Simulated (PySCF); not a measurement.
C₄H₄, SMILES C=C=C=C. Heavy atoms are numbered as in [CH2:1]=[C:2]=[C:3]=[CH2:4]. Hydrogens are named by the atom that carries them.

Geometry optimised at B3LYP-D3(BJ)/def2-SVP.

The numbers are results of PBE/def2-TZVPD (PySCF), not measurements.

Mulliken values depend strongly on the basis, most of all with diffuse functions as here. Atomic charges (e), one atom of each kind:

| atom | Mulliken | meta-Löwdin | IAO |
|---|---|---|---|
| C1 (CH2) | -0.56 | -0.26 | -0.33 |
| C2 | 0.15 | -0.02 | -0.02 |
| H on C1 | 0.20 | 0.14 | 0.17 |
